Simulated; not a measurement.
Program: an electronic-structure code.

Input:

```yaml
crystal:
  periodic: [false, false, false]
  atoms:
    - { symbol: Si, position_ang: [0.013652, 0.0, -0.197152] }
    - { symbol: Cl, position_ang: [0.08151, 0.0, 1.811958] }
    - { symbol: F, position_ang: [1.485051, 0.0, -0.804074] }
    - { symbol: F, position_ang: [-0.750501, 1.291416, -0.727851] }
    - { symbol: F, position_ang: [-0.750501, -1.291416, -0.727851] }
    - { symbol: H, position_ang: [-0.077609, 0.0, 5.486469] }
magnetization:
  spin_polarized: true
  initial_magnetization: 1
basis:
  gaussian: { orbitals: def2-SVP }
hamiltonian:
  xc: pbe0
neb:
  order_check: false
  images: 7
  f_tol: 0.05
  max_iterations: 8
  initial_path: linear
  final_atoms:
    - { symbol: Si, position_ang: [-0.34678075, 0.27132886, -0.02728266] }
    - { symbol: Cl, position_ang: [-0.56503648, -0.26012605, 3.20635645] }
    - { symbol: F, position_ang: [1.12447751, 0.29855591, 0.655149] }
    - { symbol: F, position_ang: [-0.21143307, 1.07911035, -1.41445992] }
    - { symbol: F, position_ang: [-0.65609352, -1.26387921, -0.39529928] }
```

Launched with:

```bash
$ dft run input.yaml --threads 2 --pin off --max-ram 3072MiB --backend cpu --events-out ev --progress --plain --runs-dir out
```

**Question.** What happens when this is run?

**Answer.** The input was rejected before any iteration.

```
Error: invalid value for `neb.final_atoms`: lists 5 atoms but crystal.atoms has 6 — the final endpoint must contain the same atoms in the same order
```

Cost: the PBE0/def2-SVP path search behind this (6 atoms in its input) lasted 0.02 s of wall time on 2 threads of Arm Neoverse V1. The host was shared with other jobs. The program was a development build.
